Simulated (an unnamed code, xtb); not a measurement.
**Relative energy of two structures of CH6CdOSi**

Structure a is `[CH3][Cd][O][SiH3]`, a singlet and structure b is a singlet given by its coordinates. Both are isolated molecules in the gas phase, relaxed with r2SCAN-D4/def2-SVP; the shapes shown needn't be the lowest conformers.

a (Å):

```xyz
10

C    -1.4900    0.4752   -2.3741
Cd   -0.3963    0.4202   -0.6056
O     0.6488    0.4628    1.0675
Si    1.2240   -0.5843    2.1921
H    -1.5268   -0.5284   -2.8221
H    -1.0188    1.1674   -3.0870
H    -2.5166    0.8132   -2.1709
H     1.9547    0.1601    3.2650
H     0.1311   -1.3754    2.8557
H     2.1785   -1.5891    1.6094
```

b (Å):

```xyz
10

C     1.0918   -1.7046    0.8874
Cd   -0.7777    2.2208   -1.0322
O     0.7429   -0.4857    0.2711
Si   -0.8623    0.0056    0.1411
H    -0.6955    3.7106   -1.8233
H     0.7793   -1.7345    1.9496
H    -1.6490   -1.0542   -0.5875
H     0.6353   -2.5731    0.3735
H    -1.4808    0.0541    1.5152
H     2.1866   -1.8206    0.8491
```

Close contacts (Å): C1–O3 1.41, Cd2–Si4 2.51, O3–Si4 1.68, C1–H6 1.11, C1–H8 1.11, C1–H10 1.10, Cd2–H5 1.69, Si4–H7 1.51, Si4–H9 1.51.

Estimate which is lower in electronic energy at CCSD(T)/def2-SVP + ΔMP2/def2-TZVPP, and by roughly how much.

The CCSD(T)/def2-SVP + ΔMP2/def2-TZVPP calculation puts structure a lower, by 1.005 eV.

How the difference moves with the method:

```tsv
level	geometry	E(b) − E(a) (eV)	departure from the last row (eV)	job, with rough time for the two
r2SCAN-D4/def2-SVP	r2SCAN-D4/def2-SVP	+0.837	−0.168	optimisation, 3.9 min
HF/def2-SVP	r2SCAN-D4/def2-SVP	+0.817	−0.188	part of the CCSD(T) run
MP2/def2-SVP	r2SCAN-D4/def2-SVP	+1.111	+0.106	part of the CCSD(T) run
CCSD(T)/def2-SVP	r2SCAN-D4/def2-SVP	+0.963	−0.042	single point
CCSD(T)/def2-SVP + ΔMP2/def2-TZVPP	r2SCAN-D4/def2-SVP	+1.005		single point, 1.9 min
```

None of the levels shown reverses the order. The largest departure from CCSD(T)/def2-SVP + ΔMP2/def2-TZVPP is that of HF/def2-SVP, 0.188 eV. A small imaginary or near-zero mode remains, so no thermal terms are given. Levels run at GFN2-xTB geometries aren't shown. The last row adds to CCSD(T) the change of the MP2 difference between the two basis sets, here +0.042 eV.

The correlated steps freeze 7 core orbitals. Atoms past krypton carry core potentials in the def2 sets and no spin–orbit term is included. Run with the unnamed code; the last row on 2 threads of AMD EPYC (Zen 3) on a shared host.

Run times: 14 timed runs behind this (inputs of 10 atoms) took 0.66 s to 7.1 min of wall time each (median 14 s), on 2 threads of AMD EPYC (Zen 3). The machines were shared, and the unnamed code was a development build.
